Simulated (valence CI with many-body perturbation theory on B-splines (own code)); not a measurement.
Isoelectronic trend, 74 electrons, Bi9+ to Bk23+

Calculated by valence CI with perturbative core correlation (CI+MBPT): six valence electrons over a frozen Dirac-Fock core [Xe] 4f14, radial functions for each j: 7 s, 7 p, 8 d, 6 f, 4 g, 1 h, with the one-electron correlation potential Σ1, the two-electron term Σ2, the three-electron term Σ3, Breit, model QED; selected CI, second order for the rest, scaled by the run's own slope (own B-spline code, finite nucleus). Basis and details of the method differ along the sequence, and some ions are missing.

Excitation energies in eV above the lowest level of each ion. Labels name the leading LS component, so a column can jump where levels mix; a blank means that no level of the computed list carries the label, and where several do, the lowest of them is shown. The ionisation energies from NIST are mostly theoretical or semi-empirical. By estimate, terms of the open shell hold to 2 to 4 % up to charges of about 25 and to about 1 % beyond; near the neutral end and where shells cross, configurations can be misplaced by 0.1 to 0.6 eV.

```csv
Ion,Lowest level,IE (eV),"IE, NIST (eV)",5d⁶ ⁵D_4,5d⁶ ³P_2,5d⁶ ³P_0,5d⁶ ⁵D_3,5d⁶ ⁵D_1
Bi9+,5d⁶ ⁵D_4,162.82,161.1 ± 2.2,0,1.104,,2.482,3.141
At11+,5d⁶ ⁵D_4,214.05,212 ± 2.5,0,1.189,,3.368,4.107
Rn12+,5d⁶ ⁵D_4,241.53,240 ± 3,0,1.229,3.410,3.872,4.648
Fr13+,5d⁶ ⁵D_4,270.22,269 ± 3,0,1.269,3.646,4.419,5.231
Ra14+,5d⁶ ⁵D_4,300.13,299 ± 3,0,1.308,3.876,5.010,5.856
Ac15+,5d⁶ ⁵D_4,331.23,330 ± 3,0,1.348,4.101,5.644,6.524
Cm22+,5d⁶ ³F_4,581.82,580 ± 4,12.01,1.640,5.569,11.46,12.55
Bk23+,5d⁶ ³F_4,622.25,621 ± 4,13.04,1.684,5.766,12.50,13.63
```

Time ran out before all symmetries were solved for Bi9+, At11+, Rn12+, Fr13+, Ra14+, Ac15+, Cm22+, Bk23+.

Q: Does the computed ground configuration or its J change in this range?

A: No, it stays 5d⁶ with J = 4; its leading component is 59 % ⁵D at the start and 40 % ³F at the end, where the leading jj configuration holds 96 %.

Shares of the ionisation energy in eV, for some of the ions:

| Ion | Σ1 | Σ2 | Σ3 | Breit | QED |
| --- | --- | --- | --- | --- | --- |
| Bi9+ | 1.60 | 1.77 | 0.0797 | -0.0176 | 0.0157 |
| Rn12+ | 1.72 | 2.00 | 0.106 | -0.0350 | 0.0189 |
| Ra14+ | 1.79 | 2.12 | 0.112 | -0.0506 | 0.0208 |
| Cm22+ | 2.02 | 2.49 | 0.0869 | -0.170 | 0.0302 |

Time and hardware: 8 timed runs behind this took 37 to 47 min of wall time each (median 41 min), on one thread of Intel Xeon at 2.3 GHz. The hosts were shared, so the times are rough.
